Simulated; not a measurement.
Question: The mean radii <r> (bohr) of the occupied orbitals of an atom or ion are listed with their occupations. Method: scalar-relativistic Kohn-Sham, Wu-Cohen GGA, spin-polarised, spherical densities, finite nucleus; Fermi nuclear charge, rms radius of each element as measured or else 0.836 A^(1/3) + 0.57 fm; computed with a radial shooting solver on a logarithmic mesh with Libxc functionals.

| orbital | occ. | <r> |
|---|---|---|
| 1s up | 1 | 0.009134 |
| 1s down | 1 | 0.009134 |
| 2s up | 1 | 0.03842 |
| 2s down | 1 | 0.03842 |
| 2p up | 3 | 0.03966 |
| 2p down | 3 | 0.03966 |
| 3s up | 1 | 0.1009 |
| 3s down | 1 | 0.1009 |
| 3p up | 3 | 0.1118 |
| 3p down | 3 | 0.1118 |
| 3d up | 5 | 0.1037 |
| 3d down | 5 | 0.1037 |
| 4s up | 1 | 0.2150 |
| 4s down | 1 | 0.2150 |
| 4p up | 3 | 0.2447 |
| 4p down | 3 | 0.2447 |
| 4d up | 5 | 0.2531 |
| 4d down | 5 | 0.2530 |
| 4f up | 7 | 0.2392 |
| 4f down | 7 | 0.2392 |
| 5s up | 1 | 0.4216 |
| 5s down | 1 | 0.4216 |
| 5p up | 3 | 0.4927 |
| 5p down | 3 | 0.4927 |
| 5d up | 5 | 0.5530 |
| 5d down | 5 | 0.5530 |
| 6s up | 1 | 0.8411 |
| 6s down | 1 | 0.8411 |
| 5f up | 7 | 0.6400 |
| 5f down | 7 | 0.6399 |
| 6p up | 3 | 1.050 |
| 6p down | 3 | 1.050 |
| 6d up | 5 | 1.410 |
| 6d down | 5 | 1.401 |
| 7s up | 1 | 1.965 |
| 7s down | 1 | 1.948 |
| 7p up | 3 | 3.012 |
| 7p down | 1 | 3.043 |

Name the element and its charge. Open shells, if any, are filled with parallel spins first.

Answer: Z = 116, livermorium, charge 0: Lv in [Rn] 5f14 6d10 7s2 7p4. The 1s radius gives Z: for a bare nucleus <r> = (2 gamma + 1)/(2Z) with gamma = sqrt(1 - (Z/c)^2), 0.0089 bohr for Z = 116, and screening makes it slightly larger (0.009134 here). The occupations add up to 116, and the charge is Z minus that.

Timing: the calculation behind this took 0.61 s on one thread (processor not recorded).
